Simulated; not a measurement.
Nudged elastic band run: BCl2H3S

Input:

```yaml
crystal:
  periodic: [false, false, false]
  atoms:
    - { symbol: B, position_ang: [0.018064, 0.600976, -0.012154] }
    - { symbol: Cl, position_ang: [-0.118632, 0.987129, 1.693115] }
    - { symbol: H, position_ang: [1.087018, 0.435281, -0.495651] }
    - { symbol: Cl, position_ang: [-1.415857, 0.537955, -1.018654] }
    - { symbol: S, position_ang: [0.043372, -2.985143, 0.606681] }
    - { symbol: H, position_ang: [-1.230826, -3.027431, 0.212247] }
    - { symbol: H, position_ang: [-0.257338, -2.708766, 1.877116] }
basis:
  gaussian: { orbitals: def2-SVP }
hamiltonian:
  xc: hf
neb:
  order_check: false
  images: 7
  f_tol: 0.03
  max_iterations: 60
  final_atoms:
    - { symbol: B, position_ang: [-0.02271542, -0.55984068, -0.66004333] }
    - { symbol: Cl, position_ang: [-0.1435999, 0.08866611, 3.19330113] }
    - { symbol: H, position_ang: [0.98425011, 0.06815211, -0.58648836] }
    - { symbol: Cl, position_ang: [-1.4776327, 0.20159678, -1.29181346] }
    - { symbol: S, position_ang: [0.02603431, -2.27725061, -0.12682945] }
    - { symbol: H, position_ang: [-1.24773704, -2.61096433, -0.35388989] }
    - { symbol: H, position_ang: [0.00720164, -1.07035838, 2.68846336] }
  initial_path:
    images:
      - { positions_ang: [[0.018064, 0.600976, -0.012154], [-0.118632, 0.987129, 1.693115], [1.087018, 0.435281, -0.495651], [-1.415857, 0.537955, -1.018654], [0.043372, -2.985143, 0.606681], [-1.230826, -3.027431, 0.212247], [-0.257338, -2.708766, 1.877116]] }
      - { positions_ang: [[0.01715232, 0.45110367, -0.0058394], [-0.08603064, 0.73269001, 1.82555362], [1.07663815, 0.32490248, -0.51694761], [-1.46065932, 0.41361183, -0.99357848], [-0.04235738, -2.75458639, 0.623361], [-1.14051887, -2.97182177, 0.06719155], [-0.23842325, -2.35589883, 1.8629593]] }
      - { positions_ang: [[0.01624063, 0.30123135, 0.00047521], [-0.05342927, 0.47825101, 1.95799225], [1.06625831, 0.21452397, -0.53824421], [-1.50546164, 0.28926866, -0.96850295], [-0.12808677, -2.52402979, 0.64004101], [-1.05021174, -2.91621255, -0.07786391], [-0.21950851, -2.00303165, 1.84880261]] }
      - { positions_ang: [[0.01532895, 0.15135902, 0.00678981], [-0.02082791, 0.22381202, 2.09043087], [1.05587846, 0.10414545, -0.55954082], [-1.55026397, 0.16492548, -0.94342743], [-0.21381615, -2.29347318, 0.65672101], [-0.95990462, -2.86060332, -0.22291936], [-0.20059376, -1.65016448, 1.83464591]] }
      - { positions_ang: [[0.01441726, 0.0014867, 0.01310441], [0.01177345, -0.03062698, 2.2228695], [1.04549861, -0.00623307, -0.58083742], [-1.59506629, 0.04058231, -0.91835191], [-0.29954554, -2.06291657, 0.67340101], [-0.86959749, -2.80499409, -0.36797482], [-0.18167901, -1.29729731, 1.82048922]] }
      - { positions_ang: [[0.00513409, -0.13884515, -0.15518252], [-0.02706989, -0.0008037, 2.46547741], [1.03018649, 0.01236323, -0.58225016], [-1.56570789, 0.08083593, -1.0117173], [-0.21815057, -2.11650008, 0.4733434], [-0.96413238, -2.75648665, -0.36445358], [-0.13445885, -1.24056257, 2.03748275]] }
      - { positions_ang: [[-0.00414908, -0.27917699, -0.32346946], [-0.06591322, 0.02901957, 2.70808532], [1.01487436, 0.03095952, -0.58366289], [-1.53634949, 0.12108955, -1.10508268], [-0.13675561, -2.17008359, 0.27328578], [-1.05866726, -2.70797921, -0.36093235], [-0.08723869, -1.18382784, 2.25447629]] }
      - { positions_ang: [[-0.01343225, -0.41950883, -0.4917564], [-0.10475656, 0.05884284, 2.95069323], [0.99956223, 0.04955582, -0.58507563], [-1.5069911, 0.16134317, -1.19844807], [-0.05536065, -2.2236671, 0.07322817], [-1.15320215, -2.65947177, -0.35741112], [-0.04001852, -1.12709311, 2.47146982]] }
      - { positions_ang: [[-0.02271542, -0.55984068, -0.66004333], [-0.1435999, 0.08866611, 3.19330113], [0.98425011, 0.06815211, -0.58648836], [-1.4776327, 0.20159678, -1.29181346], [0.02603431, -2.27725061, -0.12682945], [-1.24773704, -2.61096433, -0.35388989], [0.00720164, -1.07035838, 2.68846336]] }
```

Command:

```bash
$ dft run input.yaml --threads 1 --pin off --max-ram 2048MiB --backend cpu --events-out ev --progress --plain --runs-dir out
```

Output, in part (warnings, iteration lines, the closing report on the highest movable image, with atoms numbered from 0):

```
NEB end point (image 0): max|allowed force component| = 1.065e-3 eV/Å (the criterion of neb.relax_end_points is 1.000e-2)
NEB end point (image 8): max|allowed force component| = 2.290e-2 eV/Å (the criterion of neb.relax_end_points is 1.000e-2)
NEB iter   1: max|band force component| = 6.602e0 eV/Å  barrier→ = 5.1799 eV  barrier← = 5.0076 eV  Δτ_max = 0.2000 Å  (318 SCF iters)
NEB iter   2: max|band force component| = 2.777e0 eV/Å  barrier→ = 3.0023 eV  barrier← = 2.8300 eV  Δτ_max = 0.2000 Å  (225 SCF iters)
NEB iter   3: max|band force component| = 2.304e0 eV/Å  barrier→ = 2.1680 eV  barrier← = 1.9958 eV  Δτ_max = 0.2000 Å  (224 SCF iters)
NEB iter   4: max|band force component| = 3.662e0 eV/Å  barrier→ = 2.3353 eV  barrier← = 2.1630 eV  Δτ_max = 0.1006 Å  (223 SCF iters)
NEB iter   5: max|band force component| = 2.660e0 eV/Å  barrier→ = 1.7281 eV  barrier← = 1.5559 eV  Δτ_max = 0.1004 Å  (224 SCF iters)
NEB iter   6: max|band force component| = 1.087e0 eV/Å  barrier→ = 1.4741 eV  barrier← = 1.3019 eV  Δτ_max = 0.1370 Å  (224 SCF iters)
NEB iter   7: max|band force component| = 5.972e-1 eV/Å  barrier→ = 1.4742 eV  barrier← = 1.3020 eV  Δτ_max = 0.1136 Å  (225 SCF iters)
NEB iter   8: max|band force component| = 1.538e0 eV/Å  barrier→ = 1.3207 eV  barrier← = 1.1485 eV  CI = image 5  Δτ_max = 0.2000 Å  (225 SCF iters)
NEB iter   9: max|band force component| = 8.886e-1 eV/Å  barrier→ = 1.8265 eV  barrier← = 1.6542 eV  CI = image 5  Δτ_max = 0.1741 Å  (232 SCF iters)
NEB iter  10: max|band force component| = 5.774e-1 eV/Å  barrier→ = 1.7913 eV  barrier← = 1.6190 eV  CI = image 5  Δτ_max = 0.1933 Å  (227 SCF iters)
NEB iter  11: max|band force component| = 1.609e0 eV/Å  barrier→ = 1.7662 eV  barrier← = 1.5940 eV  CI = image 5  Δτ_max = 0.1014 Å  (229 SCF iters)
NEB iter  12: max|band force component| = 1.101e0 eV/Å  barrier→ = 1.7557 eV  barrier← = 1.5835 eV  CI = image 5  Δτ_max = 0.1005 Å  (226 SCF iters)
NEB iter  13: max|band force component| = 2.272e0 eV/Å  barrier→ = 1.7505 eV  barrier← = 1.5782 eV  CI = image 5  Δτ_max = 0.0502 Å  (227 SCF iters)
NEB iter  14: max|band force component| = 6.832e-1 eV/Å  barrier→ = 1.7480 eV  barrier← = 1.5757 eV  CI = image 5  Δτ_max = 0.0503 Å  (229 SCF iters)
NEB iter  15: max|band force component| = 3.502e-1 eV/Å  barrier→ = 1.7468 eV  barrier← = 1.5746 eV  CI = image 5  Δτ_max = 0.0499 Å  (215 SCF iters)
NEB iter  16: max|band force component| = 1.339e0 eV/Å  barrier→ = 1.7464 eV  barrier← = 1.5741 eV  CI = image 5  Δτ_max = 0.0251 Å  (199 SCF iters)
NEB iter  17: max|band force component| = 4.193e-1 eV/Å  barrier→ = 1.7461 eV  barrier← = 1.5738 eV  CI = image 5  Δτ_max = 0.0499 Å  (202 SCF iters)
NEB iter  18: max|band force component| = 1.009e-1 eV/Å  barrier→ = 1.7460 eV  barrier← = 1.5737 eV  CI = image 5  Δτ_max = 0.0938 Å  (201 SCF iters)
NEB iter  19: max|band force component| = 1.194e0 eV/Å  barrier→ = 1.7460 eV  barrier← = 1.5737 eV  CI = image 5  Δτ_max = 0.0353 Å  (196 SCF iters)
NEB iter  20: max|band force component| = 5.967e-1 eV/Å  barrier→ = 1.7460 eV  barrier← = 1.5737 eV  CI = image 5  Δτ_max = 0.0932 Å  (202 SCF iters)
NEB iter  21: max|band force component| = 3.698e-1 eV/Å  barrier→ = 1.7459 eV  barrier← = 1.5737 eV  CI = image 5  Δτ_max = 0.0909 Å  (193 SCF iters)
NEB iter  22: max|band force component| = 4.496e0 eV/Å  barrier→ = 1.7459 eV  barrier← = 1.5737 eV  CI = image 5  Δτ_max = 0.0434 Å  (179 SCF iters)
NEB iter  23: max|band force component| = 2.261e0 eV/Å  barrier→ = 1.7459 eV  barrier← = 1.5737 eV  CI = image 5  Δτ_max = 0.0881 Å  (179 SCF iters)
NEB iter  24: max|band force component| = 4.943e-1 eV/Å  barrier→ = 1.7459 eV  barrier← = 1.5737 eV  CI = image 5  Δτ_max = 0.0404 Å  (186 SCF iters)
NEB iter  25: max|band force component| = 1.884e-1 eV/Å  barrier→ = 1.7459 eV  barrier← = 1.5737 eV  CI = image 5  Δτ_max = 0.0600 Å  (175 SCF iters)
NEB iter  26: max|band force component| = 2.085e-1 eV/Å  barrier→ = 1.7459 eV  barrier← = 1.5737 eV  CI = image 5  Δτ_max = 0.0301 Å  (175 SCF iters)
NEB iter  27: max|band force component| = 1.931e-1 eV/Å  barrier→ = 1.7459 eV  barrier← = 1.5737 eV  CI = image 5  Δτ_max = 0.0151 Å  (172 SCF iters)
NEB iter  28: max|band force component| = 2.689e-1 eV/Å  barrier→ = 1.7459 eV  barrier← = 1.5737 eV  CI = image 5  Δτ_max = 0.0075 Å  (166 SCF iters)
NEB iter  29: max|band force component| = 7.240e-2 eV/Å  barrier→ = 1.7459 eV  barrier← = 1.5737 eV  CI = image 5  Δτ_max = 0.0151 Å  (166 SCF iters)
NEB iter  30: max|band force component| = 4.388e-2 eV/Å  barrier→ = 1.7459 eV  barrier← = 1.5737 eV  CI = image 5  Δτ_max = 0.0150 Å  (171 SCF iters)
NEB iter  31: max|band force component| = 1.835e-1 eV/Å  barrier→ = 1.7459 eV  barrier← = 1.5737 eV  CI = image 5  Δτ_max = 0.0076 Å  (160 SCF iters)
NEB iter  32: max|band force component| = 3.774e-2 eV/Å  barrier→ = 1.7459 eV  barrier← = 1.5737 eV  CI = image 5  Δτ_max = 0.0151 Å  (154 SCF iters)
NEB iter  33: max|band force component| = 3.078e-1 eV/Å  barrier→ = 1.7459 eV  barrier← = 1.5737 eV  CI = image 5  Δτ_max = 0.0075 Å  (170 SCF iters)
NEB iter  34: max|band force component| = 2.111e-1 eV/Å  barrier→ = 1.7459 eV  barrier← = 1.5737 eV  CI = image 5  Δτ_max = 0.0038 Å  (159 SCF iters)
NEB iter  35: max|band force component| = 3.317e-2 eV/Å  barrier→ = 1.7459 eV  barrier← = 1.5737 eV  CI = image 5  Δτ_max = 0.0075 Å  (160 SCF iters)
NEB iter  36: max|band force component| = 1.999e-2 eV/Å  barrier→ = 1.7459 eV  barrier← = 1.5737 eV  CI = image 5  Δτ_max = 0.0000 Å  (412 SCF iters)
Total energy: -36532.41822346 eV, -1342.5416071499 hartree
Atom 0 at    -0.027836    -0.323650    -0.051930 Å, force    -0.000011     0.000015     0.000021 eV/Å
Atom 1 at    -0.259061     0.061122     2.076381 Å, force     0.000010    -0.000013    -0.000018 eV/Å
Atom 2 at     1.033406     0.147103    -0.293176 Å, force     0.000011    -0.000006    -0.000005 eV/Å
Atom 3 at    -1.472390     0.224499    -0.938569 Å, force    -0.000003    -0.000001     0.000001 eV/Å
Atom 4 at     0.101019    -2.259419     0.267343 Å, force     0.000009    -0.000006    -0.000010 eV/Å
Atom 5 at    -1.191905    -2.573784     0.141649 Å, force    -0.000001    -0.000007    -0.000005 eV/Å
Atom 6 at    -0.057433    -1.435871     1.661002 Å, force    -0.000014     0.000019     0.000016 eV/Å
Dipole moment:     0.014052    -0.512730     0.006395 e Å
```

The run converged. A vibrational analysis at the climbing image gives one clearly imaginary mode, 1500i cm⁻¹: a first-order saddle point. The orbitals stay closed-shell, which can raise the energy where a bond breaks towards radicals; this wasn't checked here.

Final band (atoms are numbered from 1 in the order of the input):

```json
{"image": "0", "path coordinate (Å)": "0.00", "energy (eV)": "0.00", "B1–Cl2 (Å)": "1.75", "S5–H7 (Å)": "1.33", "B1–S5 (Å)": "3.64"}
{"image": "1", "path coordinate (Å)": "0.47", "energy (eV)": "0.01", "B1–Cl2 (Å)": "1.76", "S5–H7 (Å)": "1.33", "B1–S5 (Å)": "3.43"}
{"image": "2", "path coordinate (Å)": "0.95", "energy (eV)": "0.09", "B1–Cl2 (Å)": "1.77", "S5–H7 (Å)": "1.33", "B1–S5 (Å)": "3.07"}
{"image": "3", "path coordinate (Å)": "1.42", "energy (eV)": "0.35", "B1–Cl2 (Å)": "1.80", "S5–H7 (Å)": "1.33", "B1–S5 (Å)": "2.57"}
{"image": "4", "path coordinate (Å)": "1.90", "energy (eV)": "0.87", "B1–Cl2 (Å)": "1.91", "S5–H7 (Å)": "1.36", "B1–S5 (Å)": "2.12"}
{"image": "5", "path coordinate (Å)": "2.37", "energy (eV)": "1.75", "B1–Cl2 (Å)": "2.18", "S5–H7 (Å)": "1.63", "B1–S5 (Å)": "1.97"}
{"image": "6", "path coordinate (Å)": "3.04", "energy (eV)": "0.59", "B1–Cl2 (Å)": "2.81", "S5–H7 (Å)": "2.23", "B1–S5 (Å)": "1.84"}
{"image": "7", "path coordinate (Å)": "3.71", "energy (eV)": "0.22", "B1–Cl2 (Å)": "3.41", "S5–H7 (Å)": "2.70", "B1–S5 (Å)": "1.81"}
{"image": "8", "path coordinate (Å)": "4.37", "energy (eV)": "0.17", "B1–Cl2 (Å)": "3.91", "S5–H7 (Å)": "3.06", "B1–S5 (Å)": "1.80"}
```

Run time: 5.2 min on 1 thread of Arm Neoverse V1, on a shared host, peak memory 0.17 GiB.
